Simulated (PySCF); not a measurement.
# A survey of ²⁹Si NMR shifts

- geometry from GFN2-xTB
- shielding tensors at PBE0/pcSseg-1 (GIAO)
- code: PySCF 2.14.0 with density-fitted response routines
- non-relativistic, single conformer, one averaged value for each set of equivalent atoms, in vacuum

Shieldings were converted by a linear fit to measured shifts: ²⁹Si: δ = 279.94 − 0.822σ (rms 8.9 ppm, 72 shifts, 25.8 ppm with the 6 outliers that the fit left out vs TMS, solution or neat liquid). Occasional misses reach two or three times the rms, and more in compound classes unlike the fitted ones.

**Question.** Give the ²⁹Si shifts of `ClC(Cl)(Cl)[SiH]1SCCS1`, `C=C[Si@@H](Cl)[SiH2]F`, `C[Si@H](C=O)C(Cl)(Cl)Cl`, `CC(=S)C[SiH2]S`, `CC[Si](N)(N)O[SiH2]O[SiH3]`, `O=C[C@H]1C[SiH2]N([SiH3])[SiH2]O1`.

**Answer.** 
```tsv
compound	environment	δ (ppm)
ClC(Cl)(Cl)[SiH]1SCCS1	silicon bonded to C, 2 S, H, in a 5-membered ring	18.9
[CH2:1]=[CH:2][Si@@H:3]([Cl:4])[SiH2:5][F:6]	Si5: silicon bonded to F, Si, 2 H	-5.0
[CH2:1]=[CH:2][Si@@H:3]([Cl:4])[SiH2:5][F:6]	Si3: silicon bonded to C, Cl, Si, H	-24.5
C[Si@H](C=O)C(Cl)(Cl)Cl	silicon bonded to 3 C, H	-32.2
CC(=S)C[SiH2]S	silicon bonded to C, S, 2 H	-18.1
[CH3:1][CH2:2][Si:3]([NH2:4])([NH2:5])[O:6][SiH2:7][O:8][SiH3:9]	Si3: silicon bonded to C, 2 N, O	-30.7
[CH3:1][CH2:2][Si:3]([NH2:4])([NH2:5])[O:6][SiH2:7][O:8][SiH3:9]	Si9: silicon bonded to O, 3 H	-45.1
[CH3:1][CH2:2][Si:3]([NH2:4])([NH2:5])[O:6][SiH2:7][O:8][SiH3:9]	Si7: silicon bonded to 2 O, 2 H	-46.0
[O:1]=[CH:2][C@H:3]1[CH2:4][SiH2:5][N:6]([SiH3:7])[SiH2:8][O:9]1	Si5: silicon bonded to C, N, 2 H, in a 6-membered ring	-32.6
[O:1]=[CH:2][C@H:3]1[CH2:4][SiH2:5][N:6]([SiH3:7])[SiH2:8][O:9]1	Si8: silicon bonded to N, O, 2 H, in a 6-membered ring	-32.7
[O:1]=[CH:2][C@H:3]1[CH2:4][SiH2:5][N:6]([SiH3:7])[SiH2:8][O:9]1	Si7: silicon bonded to N, 3 H	-52.8
```

**Question.** Match the shifts 16.7, -22.9, -34.1, -61.9 ppm to `CC(C)(CS)[Si@H](F)S`, `C[C@@]1(S[SiH3])CS1`, `O=CC[SiH2]C(Cl)(Cl)Cl`, `[SiH3]O/C(=C\Cl)C(Cl)Cl`.

**Answer.** 16.7: CC(C)(CS)[Si@H](F)S (silicon bonded to C, F, S, H); -22.9: O=CC[SiH2]C(Cl)(Cl)Cl (silicon bonded to 2 C, 2 H); -34.1: [SiH3]O/C(=C\Cl)C(Cl)Cl (silicon bonded to O, 3 H); -61.9: C[C@@]1(S[SiH3])CS1 (silicon bonded to S, 3 H).

Run times: 10 timed runs behind this (PBE0/pcSseg-1 NMR shielding; inputs of 12 to 23 atoms) took 32 s to 2.3 min of wall time each (median 57 s), on one thread of various Arm Neoverse and Intel Xeon processors. The hosts were shared with other jobs.
